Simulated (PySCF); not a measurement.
**Calibrating a computed gas-phase basicity (−ΔG)**

These are calculated values, ωB97X-D3(BJ)/def2-TZVP in PySCF (grid level 2) at geometries from PBE0-D3(BJ)/def2-SVP. ωB97X-D3(BJ) is ωB97X-V with D3(BJ) in place of VV10. Thermal corrections: PBE0-D3(BJ)/def2-SVP frequencies, unscaled, ideal gas at 298.15 K and 1 bar, quasi-RRHO entropy.

```csv
molecule,computed / kJ/mol,measured / kJ/mol
"1-propanethiol, `CCCS` (C3H8S)",781,764
"dimethyl disulfide, `CSSC` (C2H6S2)",789,783
"2-methyl-2-propanethiol, `CC(C)(C)S` (C4H10S)",801,785
"thietane, `C1CSC1` (C3H6S)",814,?
"ethyl methyl sulfide, `CCSC` (C3H8S)",826,815
`C1CCSC1` (C4H8S),835,819
"cyclohexyl methyl sulfide, `CSC1CCCCC1` (C7H14S)",850,833
```

Question: Fit a straight line to the complete rows and predict the measured value of thietane, `C1CSC1` (C3H6S).

Answer: measured = 27.0 + 0.9499·computed (6 points, rms 4 kJ/mol, correlation 0.987). At 814 this gives 800 kJ/mol; the measured value is 805 kJ/mol, so the fit is off by 5.

Measured values: NIST Chemistry WebBook, evaluated or the median of agreeing entries.

(thietane) Run with `OMP_NUM_THREADS=1 python redox_run.py task.json out` on 1 thread of Intel Xeon Platinum 8175M @ 2.50GHz, a shared host. Structures, frequencies and single points: 9.9 min of wall time.
